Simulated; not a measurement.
## Molecular dynamics of Cu10Cl

Input:

```yaml
accuracy: low
crystal:
  lattice:
    - [5.105311, 0.0, 0.0]
    - [0.0, 5.105311, 0.0]
    - [0.0, 0.0, 21.22]
  atoms:
    - { symbol: Cu, position: [0.0, 0.0, 0.0471254] }
    - { symbol: Cu, position: [0.5, 0.0, 0.0471254] }
    - { symbol: Cu, position: [0.0, 0.5, 0.0471254] }
    - { symbol: Cu, position: [0.5, 0.5, 0.0471254] }
    - { symbol: Cu, position: [0.25, 0.25, 0.1321866] }
    - { symbol: Cu, position: [0.75, 0.25, 0.1321866] }
    - { symbol: Cu, position: [0.25, 0.75, 0.1321866] }
    - { symbol: Cu, position: [0.75, 0.75, 0.1321866] }
    - { symbol: Cu, position: [0.0, 0.0, 0.2172479] }
    - { symbol: Cu, position: [0.5, 0.0, 0.2172479] }
    - { symbol: Cu, position: [0.0, 0.5, 0.2172479] }
    - { symbol: Cu, position: [0.5, 0.5, 0.2172479] }
    - { symbol: Cu, position: [0.25, 0.25, 0.3023091] }
    - { symbol: Cu, position: [0.75, 0.25, 0.3023091] }
    - { symbol: Cu, position: [0.25, 0.75, 0.3023091] }
    - { symbol: Cu, position: [0.75, 0.75, 0.3023091] }
    - { symbol: Cu, position: [0.0, 0.0, 0.3873704] }
    - { symbol: Cu, position: [0.5, 0.0, 0.3873704] }
    - { symbol: Cu, position: [0.0, 0.5, 0.3873704] }
    - { symbol: Cu, position: [0.5, 0.5, 0.3873704] }
    - { symbol: Cl, position: [0.6616243, 0.3340382, 0.630473] }
    - { symbol: Cl, position: [0.8394058, 0.6831241, 0.6328293] }
basis:
  ecutwfc: 420.0
kpoints:
  mp_grid: { grid: [2, 2, 1] }
hamiltonian:
  xc: pbesol
  pseudopotentials: { kind: paw, paw: { folder: soft_1 } }
scf:
  occupations: { method: fermi_dirac, width: 0.05 }
  lower_state_search: "off"
md:
  timestep: 2
  n_steps: 490
  ensemble: nve
  initial_velocities: zero
  seed: 798611
  initial_site_velocities:
    - { site: 20, velocity: [0.0, 0.0, -0.005217] }
    - { site: 21, velocity: [0.0, 0.0, -0.005217] }
  constraints: [{ sites: [0, 1, 2, 3] }]
```

Run as:

```bash
$ dft run input.yaml --threads 4 --pin off --max-ram 10240MiB --backend cpu --events-out ev --progress --plain --runs-dir out
```

It starts from an unrelaxed structure (largest force component 0.25 eV/Å).

Output, in part (step lines):

```
md step     0: t =     0.00 fs  T =    43.0 K  F+E_penalty+E_count = -133889.74026463 eV  E_kin = 0.099999 eV  conserved = -133889.64026540 eV  (21 SCF iters)
md step     1: t =     2.00 fs  T =    43.1 K  F+E_penalty+E_count = -133889.74055254 eV  E_kin = 0.100287 eV  conserved = -133889.64026595 eV  (6 SCF iters)
md step     2: t =     4.00 fs  T =    43.4 K  F+E_penalty+E_count = -133889.74118366 eV  E_kin = 0.100916 eV  conserved = -133889.64026726 eV  (7 SCF iters)
md step     3: t =     6.00 fs  T =    43.8 K  F+E_penalty+E_count = -133889.74213798 eV  E_kin = 0.101869 eV  conserved = -133889.64026911 eV  (8 SCF iters)
md step     4: t =     8.00 fs  T =    44.3 K  F+E_penalty+E_count = -133889.74338437 eV  E_kin = 0.103113 eV  conserved = -133889.64027146 eV  (8 SCF iters)
md step     5: t =    10.00 fs  T =    45.0 K  F+E_penalty+E_count = -133889.74488339 eV  E_kin = 0.104609 eV  conserved = -133889.64027416 eV  (3 SCF iters)
md step     6: t =    12.00 fs  T =    45.7 K  F+E_penalty+E_count = -133889.74659089 eV  E_kin = 0.106314 eV  conserved = -133889.64027700 eV  (4 SCF iters)
md step     7: t =    14.00 fs  T =    46.5 K  F+E_penalty+E_count = -133889.74846202 eV  E_kin = 0.108182 eV  conserved = -133889.64027967 eV  (4 SCF iters)
[... lines left out ...]
md step   490: t =   980.00 fs  T =   965.2 K  F+E_penalty+E_count = -133891.88658376 eV  E_kin = 2.245684 eV  conserved = -133889.64090004 eV  (10 SCF iters)
```

The steps, from the saved trajectory:

```csv
time (fs),T (K),potential energy less start (eV),conserved less start (meV/atom)
0,43,0.000,0.00
32,55,-0.028,0.00
64,59,-0.038,0.00
96,60,-0.040,0.00
128,78,-0.083,0.00
160,79,-0.084,0.00
192,82,-0.091,0.00
224,92,-0.114,0.00
256,81,-0.089,0.00
288,91,-0.112,0.00
320,97,-0.125,0.00
352,106,-0.146,0.00
384,157,-0.264,0.00
416,296,-0.587,0.02
448,641,-1.393,-0.05
480,1484,-3.356,-0.15
512,942,-2.095,-0.11
544,496,-1.052,0.03
576,946,-2.103,-0.10
608,1155,-2.587,-0.04
640,1332,-2.999,-0.05
672,851,-1.881,-0.04
704,878,-1.943,-0.03
736,896,-1.984,-0.02
768,1026,-2.289,-0.06
800,1082,-2.419,-0.07
832,754,-1.654,-0.02
864,933,-2.073,-0.09
896,869,-1.922,-0.02
928,884,-1.957,-0.04
960,951,-2.115,-0.04
```

All steps were run. The conserved energy stayed within 0.24 meV per atom of its start (net change -0.029 meV per atom), so the integration is sound. A run of 0.98 ps of so small a system gives no equilibrium averages. Limits of this set-up: coarse k mesh, slab without dipole correction, no dispersion correction for a molecule that may bind weakly, PAW files made for another functional, a typed lattice constant that wasn't relaxed here, low accuracy level.

Mean squared displacements from the first frame to the last: Cu 0.17 Å², Cl 13.31 Å².

Last frame:

```xyz
22
Lattice="5.1053 0.0000 0.0000 0.0000 5.1053 0.0000 0.0000 0.0000 21.2200" Properties=species:S:1:pos:R:3
Cu 0.000 0.000 1.000
Cu 2.553 0.000 1.000
Cu 0.000 2.553 1.000
Cu 2.553 2.553 1.000
Cu 1.193 1.177 2.699
Cu 4.031 1.232 2.820
Cu 1.227 3.894 2.792
Cu 3.918 3.716 2.734
Cu 0.042 -0.108 4.664
Cu 2.608 -0.105 4.402
Cu 0.141 2.447 4.739
Cu 2.562 2.560 4.638
Cu 1.459 0.980 6.515
Cu 3.746 1.063 6.230
Cu 1.476 3.541 6.612
Cu 4.021 3.807 6.487
Cu 0.014 1.037 8.171
Cu 2.486 -0.316 8.373
Cu 0.455 3.583 8.603
Cu 2.892 2.390 8.294
Cl 4.037 1.794 10.183
Cl 6.874 4.227 10.478
```

Time of the run: 52 min on 4 threads of Arm Neoverse V2, on a shared host, peak memory 2.6 GiB.
